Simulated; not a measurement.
Sg I, configuration [Rn] 5f14 6d4 7s2 (the NIST ground configuration). Method: scalar-relativistic Kohn-Sham, PBE, spin-polarised, spherical densities, point nucleus; open shells are filled with parallel spins first (spin-orbit coupling, left out, can overturn this in heavy ions); hard spherical wall at 4 bohr; computed with a radial shooting solver on a logarithmic mesh with Libxc functionals.

Radial electron density D(r) = 4 pi r^2 rho(r):

r (bohr)  D(r) (e/bohr)  spin D(r)
0.0013            65.47  -0.000163
0.00172           84.97  -0.000208
0.002293          107.7  -0.000259
0.003059          130.8  -0.000313
0.00408           150.5  -0.000375
0.005441          161.6  -0.000468
0.007258          160.3  -0.000652
0.00968           148.5   -0.00102
0.01291           138.2   -0.00153
0.01708           146.5   -0.00142
0.02278           180.3    0.00211
0.03039           214.4     0.0156
0.04053           209.1     0.0469
0.05406           176.8     0.0908
0.0721            184.2      0.107
0.09616           215.4     0.0460
0.1283            179.6    -0.0248
0.1697            142.7     0.0619
0.2263            164.4      0.169
0.3019            124.8     0.0223
0.4026            66.85      0.125
0.537             63.75      0.386
0.7163            50.20    -0.0295
0.9553            29.01      0.175
1.274             16.09       1.66
1.686             8.468       2.59
2.249             4.548       2.09
2.999             1.720      0.772

D(r) has 5 maxima, at r = 0.00609, 0.0340, 0.0977, 0.232, 0.537 bohr, and minima at 0.0135, 0.0605, 0.168, 0.458 bohr, inside which lie 1.79, 10.63, 30.30, 63.15 electrons.

The run behind this took 0.43 s of wall time on one thread (processor not recorded).
